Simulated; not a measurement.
The americium ion Am4+, configuration [Rn] 5f5.

Calculated with a radial shooting solver on a logarithmic mesh with Libxc functionals: scalar-relativistic Kohn-Sham, BLYP, spin-polarised, spherical densities, finite nucleus; open shells are filled with parallel spins first (spin-orbit coupling, left out, can overturn this in heavy ions); Fermi nuclear charge, rms radius 5.9048 fm.

Energy parts (hartree):
part                       energy
total                 -30364.6746
kinetic                36156.6513
electron-nucleus      -77126.1803
Hartree                11104.9073
exchange-correlation    -500.0529

Orbitals (lengths in bohr, moments of r in powers of bohr; <r^-3> diverges for s and p1/2; r(90%) holds 90 % of the orbital's charge):
| orbital | occ. | eigenvalue (hartree) | <r^-3> | r(90%) | <r> |
|---|---|---|---|---|---|
| 1s up | 1 | -4610.357 | - | 0.0242 | 0.01301 |
| 1s down | 1 | -4610.357 | - | 0.0242 | 0.01301 |
| 2s up | 1 | -874.1627 | - | 0.0854 | 0.05460 |
| 2s down | 1 | -874.1621 | - | 0.0854 | 0.05460 |
| 2p up | 3 | -718.6938 | 54510 | 0.0840 | 0.05131 |
| 2p down | 3 | -718.6932 | 54510 | 0.0840 | 0.05131 |
| 3s up | 1 | -224.2270 | - | 0.207 | 0.1409 |
| 3s down | 1 | -224.2047 | - | 0.207 | 0.1409 |
| 3p up | 3 | -181.3827 | 13390 | 0.218 | 0.1459 |
| 3p down | 3 | -181.3593 | 13390 | 0.218 | 0.1459 |
| 3d up | 5 | -145.8949 | 1444 | 0.206 | 0.1329 |
| 3d down | 5 | -145.8766 | 1444 | 0.206 | 0.1329 |
| 4s up | 1 | -59.38944 | - | 0.435 | 0.3041 |
| 4s down | 1 | -59.37487 | - | 0.435 | 0.3041 |
| 4p up | 3 | -45.40275 | 3582 | 0.474 | 0.3288 |
| 4p down | 3 | -45.39059 | 3581 | 0.474 | 0.3288 |
| 4d up | 5 | -31.91989 | 354.5 | 0.503 | 0.3406 |
| 4d down | 5 | -31.90644 | 354.4 | 0.503 | 0.3405 |
| 4f up | 7 | -17.86581 | 80.35 | 0.515 | 0.3338 |
| 4f down | 7 | -17.84432 | 80.34 | 0.515 | 0.3337 |
| 5s up | 1 | -14.63548 | - | 0.883 | 0.6263 |
| 5s down | 1 | -14.56340 | - | 0.881 | 0.6250 |
| 5p up | 3 | -10.23890 | 880.1 | 1.00 | 0.7060 |
| 5p down | 3 | -10.14541 | 887.4 | 1.00 | 0.7042 |
| 5d up | 5 | -5.76061 | 72.28 | 1.19 | 0.8205 |
| 5d down | 5 | -5.64873 | 72.97 | 1.19 | 0.8186 |
| 5f up | 5 | -1.67824 | 8.591 | 1.84 | 1.179 |
| 5f down | 0 | -1.56701 | 8.439 | 1.89 | 1.199 |
| 6s up | 1 | -3.42087 | - | 1.90 | 1.346 |
| 6s down | 1 | -3.31880 | - | 1.92 | 1.356 |
| 6p up | 3 | -2.30519 | 158.7 | 2.32 | 1.625 |
| 6p down | 3 | -2.22946 | 151.8 | 2.35 | 1.647 |

The highest occupied level is 5f up at -45.667 eV. For comparison, the ionisation energy in NIST's Atomic Spectra Database is 50 eV (theoretical). In exact Kohn-Sham theory the highest level is minus the ionisation energy, but local and semilocal functionals leave it too shallow, through self-interaction and a potential that decays too fast; potentials with the right tail come closer. The electron density at the nucleus is 8.756e+06 e/bohr^3 (large components only). The spin density at the nucleus is -16.18 e/bohr^3 (1s 0.05, 2s -2.13, 3s -15.96, 4s 15.33, 5s -63.08, 6s 49.62). Summed over all electrons, <r^2> = 46.63 bohr^2, which gives a Langevin (diamagnetic) susceptibility term of -36.9 x 10^-6 cm^3/mol.

Timing: the calculation behind this took 0.3 s on one thread (processor not recorded).
